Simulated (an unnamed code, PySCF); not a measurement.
Molecule: CH₂N, net charge 0, doublet state. SMILES: C=[N]
Geometry: optimised at B3LYP-D3(BJ)/def2-TZVP (unnamed code).

Wanted: vertical electron affinity (to the singlet state of charge -1; a negative value means that the extra electron is unbound and the number depends on the basis; each state is the SCF solution reached for its spin; the UHF <S^2> is 0.93 for the doublet (pure: 0.75)), in eV. Correlated levels leave the core frozen; radicals and triplets are spin-unrestricted; no spin-orbit term is included. No relativistic terms. Only the aug- sets hold the full diffuse shells that anions need, so the other rows hang on the basis. CBS(X,Y): correlation extrapolated as X^-3; Hartree-Fock from the larger set. The bracket is a focal-point correction in the basis named.

| level | program | vertical electron affinity (eV) |
|---|---|---|
| HF/aug-cc-pVDZ | unnamed code | -1.24 |
| HF/def2-SVPD | unnamed code | -1.37 |
| SVWN5/def2-TZVPD | unnamed code | ___ |
| r2SCAN/def2-TZVPD | unnamed code | 0.11 |
| M06-2X/def2-TZVPD | PySCF | ___ |
| CAM-B3LYP/def2-TZVPD | unnamed code | ___ |
| wB97X-V/def2-TZVPD | unnamed code | ___ |
| wB97X/def2-TZVPD | unnamed code | 0.20 |
| B2PLYP/def2-TZVPD | unnamed code | 0.25 |
| MP2/aug-cc-pVDZ | unnamed code | ___ |
| MP2/def2-SVPD | unnamed code | 0.35 |
| RI-MP2/aug-cc-pVQZ | unnamed code | 0.82 |
| RI-MP2/CBS(aug-cc-pVTZ,aug-cc-pVQZ) | unnamed code | 0.87 |
| SCS-MP2/def2-SVPD | unnamed code | 0.29 |
| SCS-MP2/aug-cc-pVTZ | unnamed code | 0.70 |
| CCSD/aug-cc-pVDZ | unnamed code | 0.04 |
| CCSD/def2-SVPD | unnamed code | -0.17 |
| CCSD(T)/aug-cc-pVDZ | unnamed code | 0.15 |
| CCSD(T)/def2-QZVPPD | unnamed code | 0.28 |
| RI-MP2/CBS(def2-TZVPPD,def2-QZVPPD)+[CCSD(T)-MP2]/def2-QZVPPD | unnamed code | 0.34 |
| CCSD(T)/CBS(def2-TZVPPD,def2-QZVPPD) | unnamed code | 0.33 |

Q: Some entries are withheld; supply them.

A: 
- SVWN5/def2-TZVPD, vertical electron affinity (eV): 0.57
- M06-2X/def2-TZVPD, vertical electron affinity (eV): 0.30
- CAM-B3LYP/def2-TZVPD, vertical electron affinity (eV): 0.26
- wB97X-V/def2-TZVPD, vertical electron affinity (eV): 0.19
- MP2/aug-cc-pVDZ, vertical electron affinity (eV): 0.58
